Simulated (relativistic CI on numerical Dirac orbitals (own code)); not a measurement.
Calculated at this level of theory: Dirac-Coulomb-Breit CI, KLI orbitals optimised for each configuration, a model potential for QED, unscaled Slater integrals (own radial code, finite nucleus).

CI space (outside the closed core [Kr] 4d10): 4f¹⁴5s²5p², 4f¹⁴5s²5p5d, 4f¹⁴5s5p³, 4f¹⁴5s²5d², 4f¹⁴5p⁴, 4f¹⁴5s²5p5f, 4f¹⁴5s5p²5d, 4f¹⁴5s²5p5g, 4f¹⁴5s²5f², 4f¹⁴5s5p²5f, 4f¹⁴5p²5d², 4f¹²5s²5p⁴, 4f¹⁴5s²5d5f, 4f¹⁴5s5p²5g, 4f¹⁴5s²5p6s, 4f¹⁴5s5p5d², 4f¹³5s²5p³, 4f¹⁴5p³5d, 4f¹⁴5s²5g², 4f¹⁴5s²5d6s, 4f¹³5s5p⁴, 4f¹⁴5p²5f², 4f¹⁴5s²5d5g, 4f¹⁴5s²5p6p, 4f¹⁴5s5p5d5f, 4f¹⁴5p³5f, 4f¹⁴5s²5f6s, 4f¹⁴5s5p5d6s, 4f¹⁴5p³6s, 4f¹⁴5p²5g², 4f¹³5s²5p5d², 4f¹³5s5p³5d, 4f¹⁴5s²5p6d, 4f¹⁴5s5p²6s, 4f¹⁴5s²5f5g, 4f¹³5s²5p²5d. Levels of other configurations are missing.

At this charge energies of transitions that change n are usually good to better than 1 %, and those within a shell (Δn = 0) to a few per cent.

Outline of the computed level scheme of Cn XLIX. Lowest level of each configuration: 4f¹⁴5s²5p² ³P0 at 0.000 eV; 4f¹⁴5s5p³ ³P°2 at 379.109 eV; 4f¹⁴5s²5p5d ³F°2 at 436.443 eV; 4f¹⁴5s5p²5d ³D1 at 550.038 eV; 4f¹⁴5s²5p5f ³G3 at 695.555 eV; 4f¹³5s²5p³ ³G5 at 739.609 eV; 4f¹⁴5p⁴ ³P2 at 774.354 eV.

Some strong electric-dipole decays among the lowest 45 levels: 4f¹⁴5s²5p5d ³D°1 → 4f¹⁴5s²5p² ³P0 (1.0e+13 s⁻¹); 4f¹⁴5s²5p5d ³P°0 → 4f¹⁴5s²5p² ³P1 (7.2e+12 s⁻¹); 4f¹⁴5s²5p5d ³F°3 → 4f¹⁴5s²5p² ¹D2 (6.6e+12 s⁻¹); 4f¹⁴5s²5p5d ³P°1 → 4f¹⁴5s²5p² ³P1 (6.4e+12 s⁻¹); 4f¹⁴5s5p³ ¹D°2 → 4f¹⁴5s²5p² ¹D2 (5.5e+12 s⁻¹); 4f¹⁴5s²5p5d ³D°2 → 4f¹⁴5s²5p² ¹D2 (4.9e+12 s⁻¹); 4f¹⁴5s5p³ ³P°1 → 4f¹⁴5s²5p² ¹D2 (4.4e+12 s⁻¹); 4f¹⁴5s5p³ ³P°1 → 4f¹⁴5s²5p² ³P1 (4.4e+12 s⁻¹).

LS names give the leading component of a level, which can be under half, so a name can repeat, a term be missing and a line seem to break the LS rules.

Cost: the run behind this took 4.4 s of wall time on one thread (processor not recorded).
